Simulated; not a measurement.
Reactions of C2H5FO, SMILES `CC(O)F`.

Calculated with an electronic-structure code (gas phase, PBE0-D4/def2-TZVP geometries, no zero-point term in ΔE). CBS: MP2 limit from def2 TZ/QZ plus the TZ coupled-cluster correction, frozen cores. This one scheme is used for every species. For Se outer-core shells are correlated without core-valence functions, which leaves a few kJ/mol of doubt a bond. Scalar relativity is left out up to krypton. Each species was taken in one conformer, which may not be the lowest.

(1) Order these by ΔE at CCSD(T)/CBS, lowest first. (An estimate is asked.)
A. `CC(O)F` + `O[SiH2]O` → `O[SiH2]OC(O)F` + CH₄
B. `CC(O)F` + `OB(F)F` → `COB(F)F` + `OCF`
C. `CC(O)F` + CH₃OH → `COC(C)F` + H₂O
D. `CC(O)F` + `C#CO` → `C#COC` + `OCF`
E. `CC(O)F` + `BN` → `BNC(C)O` + H–F
F. `CC(O)F` + H₂Se → `OC(F)[SeH]` + CH₄

Largest T1 diagnostic: 0.013, for `C#CO`.

Answers

(1) C (-18.6 kJ/mol), E (-5.0 kJ/mol), A (+3.1 kJ/mol), F (+22.0 kJ/mol), D (+67.3 kJ/mol), B (+80.6 kJ/mol).

Wall-clock times of runs on species here: PBE0-D4/def2-TZVP vibrational analysis (14 runs), 0.8 s to 5.5 min each. They ran on 2 to 4 threads of various AMD EPYC, Arm Neoverse and Intel Xeon processors (where recorded). Some shared hosts; development build.
